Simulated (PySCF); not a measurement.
Si(Cl)3(SMe) (CH3Cl3SSi), SMILES CS[Si](Cl)(Cl)Cl. Atoms are numbered in the order given.

```xyz
9

C      0.0059     2.7277     0.0000
S     -1.2847     1.4130     0.0000
Si    -0.0246    -0.2848     0.0000
Cl     1.2092    -0.3225     1.6547
Cl    -1.2336    -1.9423     0.0000
Cl     1.2092    -0.3225    -1.6547
H     -0.5341     3.6833     0.0000
H      0.6288     2.6570    -0.9015
H      0.6288     2.6570     0.9015
```
Charge 0, spin multiplicity 1.

Coordinates come from a B3LYP-D3(BJ)/def2-SVP optimisation. The structure was generated by enumeration, and PubChem lists no compound with its InChIKey, so it may never have been made. One conformer was computed; it need not be the lowest.

Method: PBE0/def2-TZVP (PySCF).

ESP charges are fitted to the potential on shells at 1.4 to 2.0 van der Waals radii. Atomic charges (e):

```tsv
atom	Löwdin	Mulliken	meta-Löwdin	ESP fit	IAO
C1	-0.50	-0.36	-0.39	-0.54	-0.50
S2	0.39	-0.15	-0.13	0.00	-0.13
Si3	-1.00	0.60	0.90	-0.08	0.99
Cl4	0.25	-0.20	-0.27	-0.01	-0.30
Cl5	0.27	-0.18	-0.25	0.02	-0.28
Cl6	0.25	-0.20	-0.27	-0.01	-0.30
H7	0.12	0.16	0.15	0.23	0.18
H8	0.11	0.16	0.14	0.20	0.17
H9	0.11	0.16	0.14	0.20	0.17
```

Computed Mayer and Wiberg (Löwdin basis) orders of the bonds:
```
bond     Mayer  Wiberg
-------  -----  ------
C1–S2     1.00    1.41
S2–Si3    1.25    1.60
Si3–Cl4   1.17    1.82
Si3–Cl5   1.21    1.87
Si3–Cl6   1.17    1.82
C1–H7     0.95    0.93
C1–H8     0.95    0.94
C1–H9     0.95    0.94
```
